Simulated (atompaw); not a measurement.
# Building the PAW (atompaw) potential for neptunium (Np) (LDA (PW92), scalar-relativistic).

atompaw 4.2.0.5 was run on this input:

```
Np 93
LDA-PW scalarrelativistic loggrid 2001 logderivrange -6 5 276
7 7 6 5 0 0
7 0 1
7 1 0
6 2 2
5 3 4
0 0 0
c
c
c
c
c
v
v
c
c
c
c
v
v
c
c
c
v
c
v
3
3.00 2.25 2.65 1.90
n
n
y
1.9
n
y
4.35
n
custom rrkj vanderbiltortho gaussian
4 0 troulliermartins
2.10
2.70
2.35
3.00
3.00
3.00
3.00
1.80
PWSCFOUT
UPFDX 0.0125d0 UPFXMIN -7.d0 UPFZMESH 93.d0
END
```

Command:

```bash
atompaw < Np.input > Np.log
```

The program printed (summary file):

```
Completed calculations for Np (AE)

 Exchange-correlation type: LDA, Perdew-Wang correlation

 Radial integration grid is logarithmic
 r0 =   7.4649135E-05 h =   6.9423696E-03   n =      2001 rmax =   8.0000000E+01

 Scalar relativistic calculation

 AEatom converged in  39 iterations
   nz     =  93.00
   delta  =       3.866355384828E-15

 All Electron Orbital energies:
  n  l      occupancy      energy
  1  0      2.0000000E+00 -8.7567219E+03
  2  0      2.0000000E+00 -1.6441724E+03
  3  0      2.0000000E+00 -4.1660642E+02
  4  0      2.0000000E+00 -1.0682047E+02
  5  0      2.0000000E+00 -2.3911221E+01
  6  0      2.0000000E+00 -3.6271651E+00
  7  0      1.0000000E+00 -3.0773263E-01
  2  1      6.0000000E+00 -1.3602304E+03
  3  1      6.0000000E+00 -3.3805815E+02
  4  1      6.0000000E+00 -8.1185781E+01
  5  1      6.0000000E+00 -1.5914486E+01
  6  1      6.0000000E+00 -1.7164620E+00
  7  1      0.0000000E+00 -8.2062788E-02
  3  2      1.0000000E+01 -2.7122517E+02
  4  2      1.0000000E+01 -5.5856520E+01
  5  2      1.0000000E+01 -7.6348306E+00
  6  2      2.0000000E+00 -1.4545899E-01
  4  3      1.4000000E+01 -2.9131730E+01
  5  3      4.0000000E+00 -2.6649763E-01

 Total energy
   Total                    :   -57505.95118363164511

 ---
 Completed calculations for Np (SC)

 Exchange-correlation type: LDA, Perdew-Wang correlation

 Radial integration grid is logarithmic
 r0 =   7.4649135E-05 h =   6.9423696E-03   n =      2001 rmax =   8.0000000E+01

 Scalar relativistic calculation

 SCatom converged in   4 iterations
   nz     =  93.00
   delta  =       1.700799949865E-14

 Valence Electron Orbital energies:
  n  l      occupancy      energy
   6  0      2.0000000E+00 -3.6271651E+00
   7  0      1.0000000E+00 -3.0773263E-01
   6  1      6.0000000E+00 -1.7164620E+00
   7  1      0.0000000E+00 -8.2062790E-02
   6  2      2.0000000E+00 -1.4545899E-01
   5  3      4.0000000E+00 -2.6649763E-01

 Total energy
   Total                    :   -57505.95118361868663
   Valence                  :    -1033.96421673850750

 PAW parameters:
       lmax =            3
         rc =    3.0198416647926356
        irc =         1529
   rc_shape =    2.2560522857597936
    rc_vloc =    2.6650916789977268
    rc_core =    1.9097906724503855
   Vloc: Norm-conserving Troullier-Martins with l= 4;e=   0.0000E+00
   Projector type: RRKJ pseudization + Vanderbilt ortho.
   Gaussian compensation charge shape with gausstol =   1.0000E-04

 Number of basis functions     8
 No.   n  nodes  l      Energy         Cp coeff         Occ
  1    6    5    0   -0.3627165E+01 -0.9240247E+01  0.2000000E+01
  2    7    6    0   -0.3077326E+00 -0.1780572E+02  0.1000000E+01
  3    6    4    1   -0.1716462E+01 -0.3210537E+01  0.6000000E+01
  4    7    5    1   -0.8206279E-01 -0.8877091E+01  0.0000000E+00
  5    6    3    2   -0.1454590E+00 -0.1193436E+02  0.2000000E+01
  6  999    4    2    0.1900000E+01 -0.4077925E+00  0.0000000E+00
  7    5    1    3   -0.2664976E+00  0.1561754E+01  0.4000000E+01
  8  999    2    3    0.4350000E+01 -0.1149292E+00  0.0000000E+00

 Eigenvalues of overlap operator (in the basis of projectors):
    1        1.39967067E-02
    2        3.70142580E-02
    3        7.12670175E-02
    4        1.44042273E-01
    5        1.27048449E+01
    6        2.69306560E+01
    7        1.70442012E+02
    8        6.11595047E+03

 Orbital leakage outside PAW augmentation regions
   orb  is_core?  %out_of_sphere
   1 0    T           0.00
   2 0    T           0.00
   3 0    T           0.00
   4 0    T           0.00
   5 0    T           0.00
   6 0    F           0.41
   7 0    F          76.79
   2 1    T           0.00
   3 1    T           0.00
   4 1    T           0.00
   5 1    T           0.00
   6 1    F           3.86
   7 1    F          95.60
   3 2    T           0.00
   4 2    T          -0.00
   5 2    T           0.00
   6 2    F          51.05
   4 3    T           0.00
   5 3    F           3.72

 Summary of PAW energies
   Total valence energy     :  -1033.96421510304481
   Smooth energy            :     96.07504035326313
   One center               :  -1130.03925545630796
   Smooth kinetic           :     28.34965504432642
   Vloc energy              :     18.28507600713352
   Smooth exch-corr         :    -17.07556563248347
   One-center xc            :   -917.04667375960628
```

Note: ghost state, extra bound levels that the all-electron valence spectrum of the same l lacks: s at -52.7 eV. A true bound ghost makes a file unfit for plane-wave use.

The run took about 11 s on one core of a shared server CPU.
